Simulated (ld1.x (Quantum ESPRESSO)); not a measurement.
Building the TM potential for Sb (LDA (PZ), scalar-relativistic).

ld1.x (Quantum ESPRESSO) 7.5 was run on this input:

```
&input
   title='Sb', zed=51., rel=1, dft='PZ', iswitch=3,
   config='[Kr] 4d10 5s2 5p3',
   nld=3, rlderiv=1.95, eminld=-9.0, emaxld=5.0, deld=0.04
 /
 &inputp
   pseudotype=2, tm=.true., lloc=0,
   nlcc=.true., rcore=0.65,
   file_pseudopw='Sb.UPF', file_wfcaegen='ae.wfc', file_wfcncgen='nc.wfc', file_beta='beta', file_chi='chi'
 /
3
4P  2  1   6.00   0.00  1.05  1.05  0.0
4D  3  2  10.00   0.00  1.45  1.45  0.0
5S  1  0   2.00   0.00  1.80  1.80  0.0
 &test
   configts(1)='4p6 4d10 5s2 5p3'
 /
```

Command:

```bash
ld1.x < Sb.in > Sb.out
```

Resulting log (shortened: banner, matrices, multipoles, cross overlaps and the repeated all-electron block are left out):

```
Program LD1 v.7.5
     --------------------------- All-electron run ----------------------------

     Sb
     scalar relativistic calculation

     atomic number is 51.00
     dft =PZ   lsd =0 sic =0 latt =0  beta=0.20 tr2=1.0E-14
     Exchange-correlation= PZ
                           (   1   1   0   0   0   0   0)
     mesh =1243 r(mesh) =  98.80758 a.u. xmin = -7.00 dx = 0.01250
     1 Ry =  13.60569312 eV, c = 137.03599908

     n l     nl                  e(Ry)          e(Ha)          e(eV)
     1 0     1S 1( 2.00)     -2224.8649     -1112.4325    -30270.8293
     2 0     2S 1( 2.00)      -338.6284      -169.3142     -4607.2746
     2 1     2P 1( 6.00)      -304.1831      -152.0916     -4138.6221
     3 0     3S 1( 2.00)       -66.3504       -33.1752      -902.7430
     3 1     3P 1( 6.00)       -55.1211       -27.5606      -749.9614
     4 0     4S 1( 2.00)       -10.9139        -5.4569      -148.4905
     4 1     4P 1( 6.00)        -7.4675        -3.7337      -101.6004
     3 2     3D 1(10.00)       -37.9345       -18.9673      -516.1256
     4 2     4D 1(10.00)        -2.4660        -1.2330       -33.5520
     5 0     5S 1( 2.00)        -0.9620        -0.4810       -13.0887
     5 1     5P 1( 3.00)        -0.3674        -0.1837        -4.9986

     final scf error:  8.5E-15 reached in  36 iterations

     Etot =  -12951.934048 Ry,   -6475.967024 Ha, -176220.040001 eV

     Ekin =   13543.041591 Ry,    6771.520796 Ha,  184262.467843 eV
     Encl =  -31335.967830 Ry,  -15667.983915 Ha, -426347.562012 eV
     Eh   =    5170.137657 Ry,    2585.068829 Ha,   70343.306368 eV
     Exc  =    -329.145466 Ry,    -164.572733 Ha,   -4478.252201 eV

     normalization and overlap integrals

     s(1S/1S) =  1.000000  <r> =   0.0284  <r2> =    0.0011  r(max) =   0.0184
     s(2S/2S) =  1.000000  <r> =   0.1227  <r2> =    0.0178  r(max) =   0.1034
     s(2P/2P) =  1.000000  <r> =   0.1072  <r2> =    0.0140  r(max) =   0.0826
     s(3S/3S) =  1.000000  <r> =   0.3311  <r2> =    0.1253  r(max) =   0.2991
     s(3P/3P) =  1.000000  <r> =   0.3292  <r2> =    0.1257  r(max) =   0.2954
     s(4S/4S) =  1.000000  <r> =   0.7907  <r2> =    0.7075  r(max) =   0.7266
     s(4P/4P) =  1.000000  <r> =   0.8524  <r2> =    0.8302  r(max) =   0.7639
     s(3D/3D) =  1.000000  <r> =   0.3056  <r2> =    0.1108  r(max) =   0.2449
     s(4D/4D) =  1.000000  <r> =   1.0318  <r2> =    1.2597  r(max) =   0.8442
     s(5S/5S) =  1.000000  <r> =   2.2156  <r2> =    5.5952  r(max) =   1.8789
     s(5P/5P) =  1.000000  <r> =   2.9038  <r2> =    9.8247  r(max) =   2.3237

     ------------------------ End of All-electron run ------------------------

     --------------------- Generating NC pseudopotential ---------------------

      Generating local pot.: lloc=0, matching radius rcloc =   1.8000

      Computing core charge for nlcc:

       r > 0.66 : true rho core
       r < 0.66 : rho core = a sin(br)/r    a=  17.97  b=   3.86

      Integrated core pseudo-charge :   7.84

      Wfc   4P  rcut= 1.044  Using Troullier-Martins method

      Wfc   4D  rcut= 1.445  Using Troullier-Martins method

     ------------------- End of pseudopotential generation -------------------

     Computing logarithmic derivative in   1.93856

       Warning: n=2, l=1 expected 0 nodes, found 1
       Setting wfc to zero for this iteration
       (This warning will only be printed once per wavefunction)

     Computing logarithmic derivative in   1.93856
     Computing the partial wave expansion
       no projector for channel:   0
     R is outside the sphere for l=    1 j= 0.00
     R is outside the sphere for l=    2 j= 0.00

     ---------------------- Testing the pseudopotential ----------------------

     Sb
     scalar relativistic calculation

     atomic number is 51.00   valence charge is 21.00
     dft =PZ   lsd =0 sic =0 latt =0  beta=0.20 tr2=1.0E-14
     mesh =1243 r(mesh) =  98.80758 xmin = -7.00 dx = 0.01250

     n l     nl             e AE (Ry)        e PS (Ry)    De AE-PS (Ry)
     2 1     4P   1( 6.00)       -7.46749       -7.46759        0.00010
     3 2     4D   1(10.00)       -2.46603       -2.46604        0.00001
     1 0     5S   1( 2.00)       -0.96200       -0.96201        0.00000
     3 1     5P   1( 3.00)       -0.36739       -0.23513       -0.13227  !

     eps = 4.6E-15  iter = 28

     Etot =  -12951.934048 Ry,   -6475.967024 Ha, -176220.040001 eV
     Etotps =  -383.716530 Ry,    -191.858265 Ha,   -5220.729357 eV

     Ekin =     160.265261 Ry,      80.132630 Ha,    2180.519959 eV
     Encl =    -552.959957 Ry,    -276.479979 Ha,   -7523.403488 eV
     Ehrt =     308.364587 Ry,     154.182294 Ha,    4195.513942 eV
     Ecxc =     -48.320309 Ry,     -24.160155 Ha,    -657.431300 eV
     (Ecc =     -10.510667 Ry,      -5.255334 Ha,    -143.004913 eV)
     Epseu=    -251.066112 Ry,    -125.533056 Ha,   -3415.928469 eV

     ---------------------- End of pseudopotential test ----------------------
```

The potential misses its own reference levels by up to 1.8 eV, so it is not fit for use. ld1.x takes every shell without a wave as core, so the model core holds the 5p electrons as well and exchange and correlation see them twice. This cancels in the reference configuration, but the file is broken for other ones, and its errors say nothing about a proper core correction.

Generation and configuration tests took about 3.2 s on one core of a shared server CPU.

Transferability test of the new file with ld1.x, input:

```
&input
   title='Sb', zed=51., rel=1, dft='PZ', iswitch=2,
   config='[Kr] 4d10 5s2 5p3'
 /
 &test
   file_pseudo='Sb.UPF', nconf=10,
   configts(1)='4p6 4d10 5s2 5p3',
   configts(2)='4p6 4d10 5s2 5p2',
   configts(3)='4p6 4d10 5s2 5p1',
   configts(4)='4p6 4d10 5s2 5p0',
   configts(5)='4p6 4d10 5s0 5p5',
   configts(6)='4p6 4d10 5s2 5p2.5',
   configts(7)='4p6 4d9 5s2 5p4',
   configts(8)='4p6 4d10 5s1 5p0',
   configts(9)='4p6 4d10 5s2 5p3', lsdts(9)=1,
   configts(10)='4p6 4d10 5s2 5p2', lsdts(10)=1
 /
```

```bash
ld1.x < Sb.test.in > Sb.test.out
```

Pseudopotential blocks of its output, shortened (energy terms left out; the distinct warnings before each block abridged to one line each):

```
     Warning: n=2, l=1 expected 0 nodes, found 1
     ---------------------- Testing the pseudopotential ----------------------

     n l     nl             e AE (Ry)        e PS (Ry)    De AE-PS (Ry)
     2 1     4P   1( 6.00)       -7.46749       -7.46759        0.00010
     3 2     4D   1(10.00)       -2.46603       -2.46604        0.00001
     1 0     5S   1( 2.00)       -0.96200       -0.96201        0.00000
     3 1     5P   1( 3.00)       -0.36739       -0.23513       -0.13227  !

     eps = 4.4E-15  iter = 22

     Etot =  -12951.934048 Ry,   -6475.967024 Ha, -176220.040001 eV
     Etotps =  -383.716529 Ry,    -191.858265 Ha,   -5220.729344 eV

     ---------------------- End of pseudopotential test ----------------------

          Warning: n=3, l=2 expected 0 nodes, found 1
     ---------------------- Testing the pseudopotential ----------------------

     n l     nl             e AE (Ry)        e PS (Ry)    De AE-PS (Ry)
     2 1     4P   1( 6.00)       -8.09754       -7.99469       -0.10285  !
     3 2     4D   1(10.00)       -3.09378       -2.99264       -0.10114  !
     1 0     5S   1( 2.00)       -1.54031       -1.46716       -0.07315  !
     3 1     5P   1( 2.00)       -0.89919       -0.68543       -0.21376  !

     eps = 9.2E-15  iter = 12

     Etot =  -12951.307776 Ry,   -6475.653888 Ha, -176211.519144 eV
     Etotps =  -383.263470 Ry,    -191.631735 Ha,   -5214.565162 eV
     dEtot_ae =       0.626271 Ry
     dEtot_ps =       0.453059 Ry,   Delta E=       0.173212 Ry

     ---------------------- End of pseudopotential test ----------------------

          ---------------------- Testing the pseudopotential ----------------------

     n l     nl             e AE (Ry)        e PS (Ry)    De AE-PS (Ry)
     2 1     4P   1( 6.00)       -8.82924       -8.61959       -0.20965  !
     3 2     4D   1(10.00)       -3.82080       -3.61618       -0.20462  !
     1 0     5S   1( 2.00)       -2.19172       -2.05330       -0.13843  !
     3 1     5P   1( 1.00)       -1.50031       -1.20691       -0.29341  !

     eps = 3.3E-15  iter = 10

     Etot =  -12950.113182 Ry,   -6475.056591 Ha, -176195.265860 eV
     Etotps =  -382.322199 Ry,    -191.161100 Ha,   -5201.758519 eV
     dEtot_ae =       1.820866 Ry
     dEtot_ps =       1.394330 Ry,   Delta E=       0.426536 Ry

     ---------------------- End of pseudopotential test ----------------------

          ---------------------- Testing the pseudopotential ----------------------

     n l     nl             e AE (Ry)        e PS (Ry)    De AE-PS (Ry)
     2 1     4P   1( 6.00)       -9.64210       -9.31722       -0.32488  !
     3 2     4D   1(10.00)       -4.62625       -4.31140       -0.31485  !
     1 0     5S   1( 2.00)       -2.89570       -2.69643       -0.19927  !
     3 1     5P   1( 0.00)       -2.15062       -1.77916       -0.37146  !

     eps = 6.7E-16  iter =  9

     Etot =  -12948.291508 Ry,   -6474.145754 Ha, -176170.480725 eV
     Etotps =  -380.832798 Ry,    -190.416399 Ha,   -5181.494183 eV
     dEtot_ae =       3.642540 Ry
     dEtot_ps =       2.883731 Ry,   Delta E=       0.758808 Ry

     ---------------------- End of pseudopotential test ----------------------

          ---------------------- Testing the pseudopotential ----------------------

     n l     nl             e AE (Ry)        e PS (Ry)    De AE-PS (Ry)
     2 1     4P   1( 6.00)       -7.67384       -7.81597        0.14212  !
     3 2     4D   1(10.00)       -2.66410       -2.80328        0.13918  !
     1 0     5S   1( 0.00)       -1.07588       -1.15433        0.07845  !
     3 1     5P   1( 5.00)       -0.44785       -0.32399       -0.12386  !

     eps = 1.0E-15  iter = 19

     Etot =  -12950.710604 Ry,   -6475.355302 Ha, -176203.394208 eV
     Etotps =  -382.157948 Ry,    -191.078974 Ha,   -5199.523759 eV
     dEtot_ae =       1.223443 Ry
     dEtot_ps =       1.558582 Ry,   Delta E=      -0.335139 Ry

     ---------------------- End of pseudopotential test ----------------------

          ---------------------- Testing the pseudopotential ----------------------

     n l     nl             e AE (Ry)        e PS (Ry)    De AE-PS (Ry)
     2 1     4P   1( 6.00)       -7.76793       -7.71652       -0.05140  !
     3 2     4D   1(10.00)       -2.76559       -2.71481       -0.05078  !
     1 0     5S   1( 2.00)       -1.24024       -1.20213       -0.03811  !
     3 1     5P   1( 2.50)       -0.62301       -0.44948       -0.17354  !

     eps = 2.7E-15  iter = 16

     Etot =  -12951.687450 Ry,   -6475.843725 Ha, -176216.684864 eV
     Etotps =  -383.546398 Ry,    -191.773199 Ha,   -5218.414586 eV
     dEtot_ae =       0.246598 Ry
     dEtot_ps =       0.170132 Ry,   Delta E=       0.076466 Ry

     ---------------------- End of pseudopotential test ----------------------

          ---------------------- Testing the pseudopotential ----------------------

     n l     nl             e AE (Ry)        e PS (Ry)    De AE-PS (Ry)
     2 1     4P   1( 6.00)       -7.96805       -8.12206        0.15401  !
     3 2     4D   1( 9.00)       -2.90557       -3.04051        0.13494  !
     1 0     5S   1( 2.00)       -1.09854       -1.14775        0.04920  !
     3 1     5P   1( 4.00)       -0.44501       -0.29465       -0.15036  !

     eps = 3.7E-15  iter = 25

     Etot =  -12949.655271 Ry,   -6474.827636 Ha, -176189.035668 eV
     Etotps =  -381.229561 Ry,    -190.614780 Ha,   -5186.892411 eV
     dEtot_ae =       2.278776 Ry
     dEtot_ps =       2.486969 Ry,   Delta E=      -0.208192 Ry

     ---------------------- End of pseudopotential test ----------------------

          ---------------------- Testing the pseudopotential ----------------------

     n l     nl             e AE (Ry)        e PS (Ry)    De AE-PS (Ry)
     2 1     4P   1( 6.00)      -10.62235      -10.26902       -0.35333  !
     3 2     4D   1(10.00)       -5.59142       -5.25298       -0.33844  !
     1 0     5S   1( 1.00)       -3.69799       -3.49958       -0.19841  !
     3 1     5P   1( 0.00)       -2.89061       -2.46653       -0.42408  !

     eps = 1.9E-16  iter =  9

     Etot =  -12944.997608 Ry,   -6472.498804 Ha, -176125.664938 eV
     Etotps =  -377.738179 Ry,    -188.869090 Ha,   -5139.389746 eV
     dEtot_ae =       6.936439 Ry
     dEtot_ps =       5.978350 Ry,   Delta E=       0.958089 Ry

     ---------------------- End of pseudopotential test ----------------------

          ---------------------- Testing the pseudopotential ----------------------

     n l     nl             e AE (Ry)        e PS (Ry)    De AE-PS (Ry)
     2 1     4P   1( 3.00)       -7.45610       -7.45461       -0.00149
     3 2     4D   1( 5.00)       -2.45980       -2.45567       -0.00413
     1 0     5S   1( 1.00)       -0.99735       -0.97989       -0.01745  !
     3 1     5P   1( 3.00)       -0.40429       -0.25971       -0.14458  !
     2 1     4P   2( 3.00)       -7.44539       -7.45146        0.00607  !
     3 2     4D   2( 5.00)       -2.43884       -2.44739        0.00855  !
     1 0     5S   2( 1.00)       -0.88786       -0.91482        0.02695  !
     3 1     5P   2( 0.00)       -0.29253       -0.18532       -0.10721  !

     eps = 5.2E-16  iter = 25

     Etot =  -12952.014311 Ry,   -6476.007156 Ha, -176221.132047 eV
     Etotps =  -383.771467 Ry,    -191.885734 Ha,   -5221.476809 eV
     dEtot_ae =      -0.080264 Ry
     dEtot_ps =      -0.054938 Ry,   Delta E=      -0.025326 Ry

     ---------------------- End of pseudopotential test ----------------------

          ---------------------- Testing the pseudopotential ----------------------

     n l     nl             e AE (Ry)        e PS (Ry)    De AE-PS (Ry)
     2 1     4P   1( 3.00)       -8.09534       -7.99025       -0.10509  !
     3 2     4D   1( 5.00)       -3.09565       -2.99034       -0.10531  !
     1 0     5S   1( 1.00)       -1.57409       -1.48699       -0.08710  !
     3 1     5P   1( 2.00)       -0.93426       -0.70971       -0.22454  !
     2 1     4P   2( 3.00)       -8.08665       -7.98760       -0.09905  !
     3 2     4D   2( 5.00)       -3.07879       -2.98345       -0.09535  !
     1 0     5S   2( 1.00)       -1.48844       -1.43505       -0.05339  !
     3 1     5P   2( 0.00)       -0.84484       -0.64964       -0.19520  !

     eps = 7.9E-16  iter = 12

     Etot =  -12951.351223 Ry,   -6475.675612 Ha, -176212.110275 eV
     Etotps =  -383.293227 Ry,    -191.646613 Ha,   -5214.970022 eV
     dEtot_ae =       0.582824 Ry
     dEtot_ps =       0.423302 Ry,   Delta E=       0.159522 Ry

     ---------------------- End of pseudopotential test ----------------------
```
